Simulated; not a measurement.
A set of 12 reactions (group exchange), with CCSD(T)/CBS values in kJ/mol:

| reaction | ΔE |
| --- | --- |
| `[CH3][AlH][Se]C` + `CO[SiH](Cl)OC` → `CO[Si](Cl)(OC)[Se]C` + `[CH3][AlH2]` | 56.7 |
| `CCB1CC1` + `[CH3][GaH2]` → `[CH3][GaH][B]1CC1` + `CC` | -20.7 |
| `F[CH]([SiH3])[ZnH]` + `CCN` → `NC[CH2][ZnH]` + `FC[SiH3]` | -11.1 |
| `[CH3][Sn][CH3]` + `NCSS` → `[CH3][Sn][SH]` + `CSCN` | -112.4 |
| `N[CH2][Zn][F]` + BH₃ → `[BH2][Zn][F]` + CH₃NH₂ | -24.3 |
| `C[Si](F)(F)Cl` + `[SnH4]` → `C[Si](F)(F)[SnH3]` + HCl | 92.9 |
| `C=[CH][GaH2]` + `COCF` → `C=CCOCF` + `[GaH3]` | 30.0 |
| `N=[C](N)[GeH3]` + `[F][Al]1[CH]=[CH]1` → `[GeH3][Al]1[CH]=[CH]1` + `N=C(N)F` | 135.4 |
| `[CH3][AlH][O]CS` + `BS` → `[CH3][AlH][BH]S` + `OCS` | 190.9 |
| `C=C=CCCl` + `CCCCl` → `ClCCCCCl` + `C=C=C` | -0.5 |
| `C=[C]([GaH2])C[SiH2]C` + `[InH3]` → `C=[C]([GaH2])[InH2]` + `C[SiH2]C` | -27.9 |
| `N[SiH](C=O)CCl` + `O[SiH2]S` → `O=C[SiH](O)S` + `N[SiH2]CCl` | -0.5 |

Program: an electronic-structure code. Geometries: PBE0-D4/def2-TZVP. ΔE: electronic, gas phase. CCSD(T)/CBS is the MP2 limit (def2-TZVPP, def2-QZVPP) plus CCSD(T) − MP2 in def2-TZVPP, frozen cores. This one scheme is used for every species. DFT in def2-TZVPP. B3LYP here is the variant with VWN-RPA as its local correlation; programs differ in this. Elements past krypton have def2 core potentials. For Ga, Ge, In, Se, Sn outer-core shells are correlated without core-valence functions, which leaves a few kJ/mol of doubt a bond. Scalar relativity is left out up to krypton. Each species was taken in one conformer, which may not be the lowest. Close contacts that the SMILES don't draw, and that count in the energies: Zn···N 2.48 Å in `NC[CH2][ZnH]`; S···Al 2.56 Å in `[CH3][AlH][O]CS`.

Q: Give the mean, mean absolute and largest difference (level minus CCSD(T)/CBS, kJ/mol) for: PBE-D4, r2SCAN-D4, B3LYP-D4, ωB97M-V, r2SCAN, B3LYP, HF/def2-TZVPP, MP2/def2-TZVPP, SCS-MP2/def2-TZVPP, CCSD/def2-TZVPP, CCSD(T)/def2-TZVPP, HF/def2-QZVPP, HF/CBS(def2), MP2/CBS(def2). (An estimate is asked.)

A: Computed: 
```csv
level,mean,mean absolute,largest
PBE-D4,-3.3,7.4,-32.3
r2SCAN-D4,-0.3,6.0,-23.8
B3LYP-D4,0.2,4.5,-14.6
ωB97M-V,0.4,5.5,-15.4
r2SCAN,-0.4,6.0,-24.4
B3LYP,-0.4,5.4,-19.0
HF/def2-TZVPP,1.3,8.5,22.6
MP2/def2-TZVPP,2.6,4.1,12.0
SCS-MP2/def2-TZVPP,2.5,3.5,9.6
CCSD/def2-TZVPP,0.3,2.5,6.6
CCSD(T)/def2-TZVPP,0.3,2.1,-5.7
HF/def2-QZVPP,1.7,8.5,22.7
HF/CBS(def2),1.7,8.5,22.7
MP2/CBS(def2),2.3,4.1,12.0
```

The largest T1 diagnostic in the set is 0.016, for `[BH2][Zn][F]` (customary mark 0.02).

CCSD(T)/CBS is a level of theory with its own doubt, and the functionals carry their triple-zeta basis error, so these figures describe this set and don't rank the functionals.

Wall-clock times of runs on species here (2 to 17 atoms): PBE-D4/def2-TZVPP single point (48 runs), 0.25 to 23 s each on 2 to 4 threads, plus one NVIDIA H100 GPU for 5 of the runs; r2SCAN-D4/def2-TZVPP single point (48 runs), 0.6 to 20 s each on 2 to 4 threads, plus one NVIDIA H100 GPU for 5 of the runs; PBE0-D4/def2-TZVP relaxation (48 runs), 0.65 s to 3.6 min each on 2 to 4 threads, plus one NVIDIA H100 GPU for 6 of the runs; PBE0-D4/def2-TZVP vibrational analysis (37 runs), 1.5 s to 6.4 min each on 2 to 4 threads, plus one NVIDIA H100 GPU for one of the runs. They ran on various AMD EPYC, Arm Neoverse and Intel Xeon processors (where recorded). Some hosts and some GPUs were shared, so the times are rough. The program was a development build.
